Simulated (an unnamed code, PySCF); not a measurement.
Species: SnH2, charge 0, multiplicity 3. 
Coordinates optimised at B3LYP-D3(BJ)/def2-TZVP (unnamed code):
```
Sn
H 1 1.7275
H 1 1.7275 2 119.03
```
Charge 0, spin multiplicity 3.

Wanted: vertical electron affinity (to the doublet state of charge -1; a negative value means that the extra electron is unbound and the number depends on the basis; each state is the SCF solution reached for its spin), in eV. Cores are frozen in MP2, double hybrids, RPA and coupled cluster. Open shells: UHF or UKS. Spin-orbit coupling is left out. Frozen are the shells of the preceding noble gas and the d and f shells that filled before the atom's block. In def2 rows, elements after Kr have scalar-relativistic effective core potentials. Anions need diffuse functions: plain sets have none, and the def2-D sets add few, on some elements no p functions. Basis-set limits of correlation are two-point, X^-3; Hartree-Fock from the larger set. The bracket is a focal-point correction in the basis named.

```tsv
level	program	vertical electron affinity (eV)
HF/def2-SVPD	unnamed code	0.71
r2SCAN/def2-TZVPD	unnamed code	1.84
M06-2X/def2-TZVPD	PySCF	1.64
B2PLYP/def2-TZVPD	unnamed code	1.83
MP2/def2-SVPD	unnamed code	1.31
MP2/def2-TZVPPD	unnamed code	1.58
CCSD/def2-SVPD	unnamed code	1.41
CCSD/def2-TZVPPD	unnamed code	1.67
RI-MP2/CBS(def2-TZVPPD,def2-QZVPPD)+[CCSD(T)-MP2]/def2-TZVPPD	unnamed code	1.85
```
